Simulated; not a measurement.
`[SiH3][C@H]1O[C@@H]1I` + `[SiH3][SiH]1BC1` → `[SiH3][Si]1([SiH3])BC1` + `IC1CO1`  (formal exchange of groups at the Si–C bond)

Isolated molecules relaxed with PBE0-D4/def2-TZVP; ΔE leaves out vibrations. CCSD(T)/CBS is the MP2 limit (def2-TZVPP, def2-QZVPP) plus CCSD(T) − MP2 in def2-TZVPP, frozen cores. Functionals use def2-TZVPP. B3LYP here is the variant with VWN-RPA as its local correlation; programs differ in this. Elements past krypton have def2 core potentials. For I outer-core shells are correlated without core-valence functions, which leaves a few kJ/mol of doubt a bond.

```json
{"species": "`[SiH3][C@H]1O[C@@H]1I`", "B3LYP-D4 energy (Eh)": "-741.79034"}
{"species": "`[SiH3][SiH]1BC1`", "B3LYP-D4 energy (Eh)": "-646.18292"}
{"species": "`[SiH3][Si]1([SiH3])BC1`", "B3LYP-D4 energy (Eh)": "-936.92052"}
{"species": "`IC1CO1`", "B3LYP-D4 energy (Eh)": "-451.06282"}
```

Q: Work out ΔE.

A: ΔE = (-936.92052) + (-451.06282) − (-741.79034) − (-646.18292) = -0.01008 Eh = -6.3 kcal/mol. CCSD(T)/CBS gives -5.9 kcal/mol.

Largest T1 diagnostic among the species: 0.015.

Wall-clock times of runs on species here (7 to 14 atoms): PBE0-D4/def2-TZVPP single point (4 runs), 3.4 to 4 s each; CCSD(T)/def2-TZVPP single point (4 runs), 2.2 to 7.4 min each. They ran on 2 to 4 threads of various Arm Neoverse and Intel Xeon processors. The hosts were shared, and the program was a development build.
